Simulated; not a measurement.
A set of 12 reactions (ligand exchange), with CCSD(T)/CBS values in kJ/mol:

```tsv
reaction	ΔE
`BN([SiH3])[SiH2][SiH3]` + `CN[SiH2]F` → `CN([SiH3])[SiH2]F` + `BN([SiH3])[SiH3]`	-51.4
`C[SiH2]C[SiH2]F` + HCl → `F[SiH2]C[SiH2]Cl` + CH₄	-104.0
`BN([SiH3])[SiH2][SiH3]` + `O=C(O)O` → `O=C(O)O[SiH2][SiH3]` + `BN[SiH3]`	-41.0
`BN([SiH3])[SiH2][SiH3]` + `[OH][GeH2][SiH3]` → `[SiH3][O][GeH2][SiH3]` + `BN[SiH2][SiH3]`	-60.1
`C=CC[SiH2]Cl` + `CC[NH][GeH3]` → `CC[N]([GeH3])[SiH2]Cl` + `C=CC`	-76.6
`C[SiH2]C[SiH2]F` + `F[SiH](F)S` → `F[SiH2]S[SiH](F)F` + `C[SiH2]C`	-55.9
`C[Si](F)(Cl)I` + H–F → `C[Si](F)(F)I` + HCl	-45.7
`C[SiH2]C[SiH2]F` + `O[AsH2]` → `C[SiH2][AsH]O` + `C[SiH2]F`	-21.8
`BN([SiH3])[SiH2][SiH3]` + `BN[SiH2]Cl` → `BN([SiH2][SiH3])[SiH2]Cl` + `BN[SiH3]`	-0.9
`C=CC[SiH2]Cl` + `[SH][GeH2][Cl]` → `Cl[SiH2][S][GeH2][Cl]` + `C=CC`	-66.2
`BN([SiH3])[SiH2][SiH3]` + `C[SiH](O)O` → `C[SiH](O)O[SiH3]` + `BN([SiH3])[SiH3]`	-103.2
`C[O][Zr]1234([CH3])([N](C)C)[C@H]5[C@@H]1[C@@H]2[C@@H]3[C@H]54` + HCl → `C[O][Zr]1234([Cl])([N](C)C)[C@H]5[C@@H]1[C@@H]2[C@@H]3[C@H]54` + CH₄	-219.0
```

Gas-phase electronic energies from the program, PBE0-D4/def2-TZVP geometries. CCSD(T)/CBS adds triple-zeta CCSD(T) − MP2 to the extrapolated MP2 energy (def2 sets, frozen cores). This one scheme is used for every species. Functionals use def2-TZVPP. B3LYP here is the variant with VWN-RPA as its local correlation; programs differ in this. def2 core potentials past Kr. For As, Ge, I, Zr outer-core shells are correlated without core-valence functions, which leaves a few kJ/mol of doubt a bond. Scalar relativity is left out up to krypton. Each species was taken in one conformer, which may not be the lowest. Close contacts that the SMILES don't draw, and that count in the energies: H···Zr 2.69 Å in `C[O][Zr]1234([CH3])([N](C)C)[C@H]5[C@@H]1[C@@H]2[C@@H]3[C@H]54`.

(1) Give the mean, mean absolute and largest difference (level minus CCSD(T)/CBS, kJ/mol) for: PBE0-D4, B3LYP-D4, ωB97X-V, ωB97M-V, B2PLYP, r2SCAN, PBE0, B3LYP, CCSD/def2-TZVPP, CCSD(T)/def2-TZVPP, HF/def2-QZVPP, MP2/def2-QZVPP, HF/CBS(def2), MP2/CBS(def2). (An estimate is asked.)

The largest T1 diagnostic in the set is 0.015, for `C[O][Zr]1234([Cl])([N](C)C)[C@H]5[C@@H]1[C@@H]2[C@@H]3[C@H]54` (customary mark 0.02).

CCSD(T)/CBS is a level of theory with its own doubt, and the functionals carry their triple-zeta basis error, so these figures describe this set and don't rank the functionals.

Results:

(1) The calculation gave: 
```
             level   mean  mean absolute  largest
           PBE0-D4    3.5            5.8     18.9
          B3LYP-D4   -2.4            3.0     -9.9
           ωB97X-V   -0.3            2.4     -5.7
           ωB97M-V   -0.3            1.4     -3.4
            B2PLYP   -2.9            4.5     -9.6
            r2SCAN   -0.5            4.7     -9.9
              PBE0    3.5            5.6     17.2
             B3LYP   -2.4            6.6    -12.0
   CCSD/def2-TZVPP   -0.2            3.1     -8.4
CCSD(T)/def2-TZVPP    0.7            1.8     -5.3
     HF/def2-QZVPP  -10.6           13.6    -36.8
    MP2/def2-QZVPP   -2.2            3.5     -9.5
      HF/CBS(def2)  -10.7           13.7    -37.2
     MP2/CBS(def2)   -2.3            4.0     -8.7
```

Wall times of runs on species here (2 to 29 atoms): CCSD(T)/def2-QZVPP single point (3 runs), 0.75 to 4.8 s each on 2 threads; B3LYP-D4/def2-TZVPP single point (35 runs), 0.25 to 15 s each on 2 to 11 threads, plus one NVIDIA H100 GPU for 6 of the runs; wB97X-V/def2-TZVPP single point (35 runs), 0.4 to 14 s each on 2 to 11 threads, plus one NVIDIA H100 GPU for 6 of the runs; wB97M-V/def2-TZVPP single point (35 runs), 0.55 to 21 s each on 2 to 11 threads, plus one NVIDIA H100 GPU for 6 of the runs; PBE0-D4/def2-TZVP relaxation (35 runs), 0.65 s to 1.9 min each on 2 to 11 threads, plus one NVIDIA H100 GPU for 7 of the runs; PBE0-D4/def2-TZVP vibrational analysis (27 runs), 1.2 s to 5.3 min each on 2 to 4 threads, plus one NVIDIA H100 GPU for 2 of the runs. They ran on various AMD EPYC, Arm Neoverse and Intel Xeon processors (where recorded). Some hosts and some GPUs were shared with other jobs. The program was a development build.
